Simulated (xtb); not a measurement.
Relaxation of [H7O7Si2]+ (intended: SMILES O[Si](O)(O)[OH+][Si](O)(O)O; every atom displaced at random, sigma 0.10 A). Method: GFN2-xTB (xtb).

```bash
xtb start.xyz --gfn 2 --chrg 1 --uhf 0 --ohess vtight --cycles 600 --iterations 500
```

```xyz
16

O     -1.793518     1.133071    -0.752985
Si    -0.205580     1.397746    -0.914534
O      0.839830     2.057298     0.242250
O      0.620421     1.834729    -2.305549
O      0.284684    -0.283589    -0.587251
Si     0.085760    -1.262330     0.849592
O     -1.241345    -1.703210     0.864687
O      0.819520    -2.729621     0.279040
O      0.611973    -0.365388     1.942911
H     -2.267931     1.845811    -0.883918
H      0.639228     1.872942     1.197805
H      1.115658     2.202201    -2.647035
H      0.406388    -0.856033    -1.604406
H     -2.185011    -1.022391     1.418340
H      0.831382    -3.562799     0.608572
H      1.438727    -0.558257     2.292662
```

Output:

```
   -------------------------------------------------
          |                Calculation Setup                |
           -------------------------------------------------

          program call               : xtb start.xyz --gfn 2 --chrg 1 --uhf 0 --ohess vtight --cycles 600 --iterations 500
          coordinate file            : start.xyz


molecular fragmentation (1/2 indicates fragments):
1111111111111211
# atoms in fragment 1/2:    15     1
 fragment masses (1/2) :      174.21        1.01
CMA distance (Bohr)    :   5.357
constraining FC (au)   :  0.0500

           -------------------------------------------------
          |                 G F N 2 - x T B                 |
           -------------------------------------------------

        Reference                      10.1021/acs.jctc.8b01176
      * Hamiltonian:
        H0-scaling (s, p, d)           1.850000    2.230000    2.230000
        zeta-weighting                 0.500000
      * Dispersion:
        s8                             2.700000
        a1                             0.520000
        a2                             5.000000
        s9                             5.000000
      * Repulsion:
        kExp                           1.500000    1.000000
        rExp                           1.000000
      * Coulomb:
        alpha                          2.000000
        third order                    shell-resolved
        anisotropic                    true
        a3                             3.000000
        a5                             4.000000
        cn-shift                       1.200000
        cn-exp                         4.000000
        max-rad                        5.000000


          ...................................................
          :                      SETUP                      :
          :.................................................:
          :  # basis functions                  55          :
          :  # atomic orbitals                  53          :
          :  # shells                           27          :
          :  # electrons                        56          :
          :  max. iterations                   500          :
          :  Hamiltonian                  GFN2-xTB          :
          :  restarted?                      false          :
          :  GBSA solvation                  false          :
          :  PC potential                    false          :
          :  electronic temp.          300.0000000     K    :
          :  accuracy                    1.0000000          :
          :  -> integral cutoff          0.2500000E+02      :
          :  -> integral neglect         0.1000000E-07      :
          :  -> SCF convergence          0.1000000E-05 Eh   :
          :  -> wf. convergence          0.1000000E-03 e    :
          :  Broyden damping             0.4000000          :
          :  net charge                          1          :
          :  unpaired electrons                  0          :
          ...................................................

 iter      E             dE          RMSdq      gap      omega  full diag
   1    -35.5292243 -0.355292E+02  0.861E+00    7.51       0.0  T
   2    -35.6011810 -0.719567E-01  0.529E+00    6.39       1.0  T
   3    -35.6076875 -0.650642E-02  0.143E+00    5.65       1.0  T
   4    -35.6080489 -0.361438E-03  0.100E+00    5.85       1.0  T
   5    -35.6123875 -0.433861E-02  0.368E-01    5.94       1.0  T
   6    -35.6122401  0.147460E-03  0.190E-01    5.91       1.0  T
   7    -35.6124943 -0.254190E-03  0.478E-02    5.92       1.0  T
   8    -35.6125012 -0.696274E-05  0.207E-02    5.90       1.2  T
   9    -35.6125046 -0.336645E-05  0.142E-02    5.91       1.8  T
  10    -35.6125069 -0.235891E-05  0.291E-03    5.91       8.6  T
  11    -35.6125070 -0.411524E-07  0.737E-04    5.91      33.9  T
  12    -35.6125070 -0.992472E-09  0.212E-04    5.91     117.7  T

   *** convergence criteria satisfied after 12 iterations ***

         #    Occupation            Energy/Eh            Energy/eV
      -------------------------------------------------------------
         1        2.0000           -1.0024771             -27.2788
       ...           ...                  ...                  ...
        22        2.0000           -0.6405916             -17.4314
        23        2.0000           -0.6380812             -17.3631
        24        2.0000           -0.6261510             -17.0384
        25        2.0000           -0.6249781             -17.0065
        26        2.0000           -0.6133764             -16.6908
        27        2.0000           -0.6060002             -16.4901
        28        2.0000           -0.5915259             -16.0962 (HOMO)
        29                         -0.3743083             -10.1854 (LUMO)
        30                         -0.3295893              -8.9686
        31                         -0.3147788              -8.5656
[...]
     6  14 Si       7   8 O                                       1.5912785
     6  14 Si       8   8 O                                       1.5973472
     6  14 Si       9   8 O                                       1.5987380
     1   8 O       10   1 H                                       0.9555259
     3   8 O       11   1 H                                       0.9552002
     4   8 O       12   1 H                                       0.9534356 (min)
     5   8 O       13   1 H                                       0.9639060
     7   8 O       14   1 H                                       0.9552045
     8   8 O       15   1 H                                       0.9534435
     9   8 O       16   1 H                                       0.9555184

 * 2 distinct bonds (by element types)

   Z      Z             #   av. dist./Å        max./Å        min./Å
   1 H    8 O           7     0.9560334     0.9639060     0.9534356
   8 O   14 Si          8     1.6305320     1.7347976     1.5912734

           -------------------------------------------------
          |               Frequency Printout                |
           -------------------------------------------------
 projected vibrational frequencies (cm⁻¹)
eigval :       -0.00    -0.00    -0.00    -0.00     0.00     0.00
eigval :       39.93    46.13    81.48   137.05   171.25   181.63
eigval :      189.20   243.13   247.13   264.68   274.22   276.01
eigval :      286.70   294.88   320.59   322.13   343.58   360.04
Molecule has the following symmetry elements: (C2)
It seems to be the C2 point group
eigval :      374.86   383.68   546.91   656.01   751.37   770.33
eigval :      774.01   775.34   784.65   790.12   859.35   869.82
eigval :     1006.22  1037.97  1057.99  1079.30  1086.40  3452.36
eigval :     3629.98  3630.19  3634.76  3637.85  3667.50  3670.66
 reduced masses (amu)
   1: 16.63   2: 18.49   3: 18.50   4: 17.75   5: 18.05   6: 17.66   7: 14.73   8: 13.90
   9: 14.73  10: 15.06  11: 13.80  12: 12.98  13: 12.14  14:  9.76  15:  8.52  16:  7.05
  17: 16.98  18: 11.07  19: 11.21  20:  3.81  21: 14.03  22: 18.42  23:  4.93  24:  7.38
  25: 15.36  26:  3.70  27: 18.51  28: 15.32  29:  3.91  30:  3.77  31:  3.26  32:  3.45
  33:  5.22  34:  4.71  35: 14.23  36: 15.66  37:  8.68  38: 20.89  39: 20.93  40: 21.35
  41: 15.90  42:  1.88  43:  1.89  44:  1.89  45:  1.90  46:  1.90  47:  1.90  48:  1.90
 IR intensities (km·mol⁻¹)
   1:  2.24   2:  4.21   3:  3.26   4:  1.24   5:  2.33   6:  3.49   7:  0.76   8:  2.07
   9:  0.12  10:  1.78  11:188.25  12:  0.30  13: 78.49  14:  0.06  15:170.93  16: 83.85
  17: 22.36  18:  3.73  19: 91.13  20:  7.72  21:173.98  22:173.93  23:205.96  24: 25.85
  25:  4.28  26:176.55  27:  7.21  28:359.79  29:167.95  30:  1.30  31:197.17  32:307.80
  33: 52.06  34:600.54  35: 93.20  36: 59.61  37:122.03  38:  0.72  39:621.61  40:611.55
  41:265.60  42:107.10  43: 44.31  44:228.00  45: 10.24  46:167.64  47:221.81  48:  5.01
 Raman intensities (Ä⁴*amu⁻¹)
   1:  0.00   2:  0.00   3:  0.00   4:  0.00   5:  0.00   6:  0.00   7:  0.00   8:  0.00
   9:  0.00  10:  0.00  11:  0.00  12:  0.00  13:  0.00  14:  0.00  15:  0.00  16:  0.00
  17:  0.00  18:  0.00  19:  0.00  20:  0.00  21:  0.00  22:  0.00  23:  0.00  24:  0.00
  25:  0.00  26:  0.00  27:  0.00  28:  0.00  29:  0.00  30:  0.00  31:  0.00  32:  0.00
  33:  0.00  34:  0.00  35:  0.00  36:  0.00  37:  0.00  38:  0.00  39:  0.00  40:  0.00
  41:  0.00  42:  0.00  43:  0.00  44:  0.00  45:  0.00  46:  0.00  47:  0.00  48:  0.00
 output can be read by thermo (or use thermo option).
 writing <g98.out> molden fake output.
 recommended (thermochemical) frequency scaling factor: 1.0
           -------------------------------------------------
          |             Thermodynamic Functions             |
           -------------------------------------------------

c2  symmetry found (for desy threshold:  0.10E+00) used in thermo

          ...................................................
          :                      SETUP                      :
          :.................................................:
          :  # frequencies                          42      :
          :  # imaginary freq.                       0      :
          :  linear?                             false      :
          :  only rotor calc.                    false      :
          :  symmetry                               c2      :
          :  rotational number                       2      :
          :  scaling factor                  1.0000000      :
          :  rotor cutoff                   50.0000000 cm⁻¹ :
          :  imag. cutoff                  -20.0000000 cm⁻¹ :
          :.................................................:

    mode    ω/cm⁻¹     T·S(HO)/kcal·mol⁻¹    T·S(FR)/kcal·mol⁻¹   T·S(vib)
   ------------------------------------------------------------------------
       1     39.93    -1.56899 ( 28.92%)    -1.12291 ( 71.08%)    -1.25191
       2     46.13    -1.48383 ( 42.01%)    -1.08021 ( 57.99%)    -1.24978
       3     81.48    -1.14933 ( 87.58%)    -0.91176 ( 12.42%)    -1.11983
       4    137.05    -0.84813 ( 98.26%)    -0.75777 (  1.74%)    -0.84656
       5    171.25    -0.72205 ( 99.28%)    -0.69180 (  0.72%)    -0.72183
       6    181.63    -0.68919 ( 99.43%)    -0.67435 (  0.57%)    -0.68910
       7    189.20    -0.66657 ( 99.51%)    -0.66227 (  0.49%)    -0.66655
       8    243.13    -0.53066 ( 99.82%)    -0.58798 (  0.18%)    -0.53076
       9    247.13    -0.52205 ( 99.83%)    -0.58315 (  0.17%)    -0.52216
      10    264.68    -0.48619 ( 99.87%)    -0.56282 (  0.13%)    -0.48628
      11    274.22    -0.46793 ( 99.89%)    -0.55234 (  0.11%)    -0.46802
      12    276.01    -0.46459 ( 99.89%)    -0.55041 (  0.11%)    -0.46468
      13    286.70    -0.44525 ( 99.91%)    -0.53916 (  0.09%)    -0.44534
      14    294.88    -0.43107 ( 99.92%)    -0.53082 (  0.08%)    -0.43115
   ------------------------------------------------------------------------

   temp. (K)  partition function   enthalpy   heat capacity  entropy
                                   cal/mol     cal/K/mol   cal/K/mol   J/K/mol
 298.15  VIB  0.411E+05             7162.484     42.484     43.186
         ROT  0.395E+06              888.752      2.981     28.589
         INT  0.162E+11             8051.236     45.465     71.775
         TR   0.224E+28             1481.254      4.968     41.371
         TOT                        9532.4900    50.4332   113.1463   473.4039

       T/K    H(0)-H(T)+PV         H(T)/Eh          T*S/Eh         G(T)/Eh
   ------------------------------------------------------------------------
    298.15    0.151910E-01    0.113169E+00    0.537594E-01    0.594096E-01
   ------------------------------------------------------------------------

         :::::::::::::::::::::::::::::::::::::::::::::::::::::
         ::                  THERMODYNAMIC                  ::
         :::::::::::::::::::::::::::::::::::::::::::::::::::::
         :: total free energy         -35.403955530364 Eh   ::
         ::.................................................::
         :: total energy              -35.463365133272 Eh   ::
         :: zero point energy           0.097978050939 Eh   ::
         :: G(RRHO) w/o ZPVE           -0.038568448031 Eh   ::
         :: G(RRHO) contrib.            0.059409602908 Eh   ::
         :::::::::::::::::::::::::::::::::::::::::::::::::::::

optimized geometry written to: xtbopt.xyz


           -------------------------------------------------
          | TOTAL ENERGY              -35.463365133272 Eh   |
          | TOTAL ENTHALPY            -35.350196092503 Eh   |
          | TOTAL FREE ENERGY         -35.403955530364 Eh   |
          | GRADIENT NORM               0.000074586605 Eh/α |
          | HOMO-LUMO GAP               9.434149154330 eV   |
           -------------------------------------------------
```

Outcome: the intended bonds are there; minimum. Bonds are judged by distance (1.2 times the sum of covalent radii, 1.32 for bridging hydrogen, 1.5 where pieces are held stiffly; atoms across a flat four-ring of two O, N, S or halogen bridges, and doubly bridged s-block atoms, are not joined).
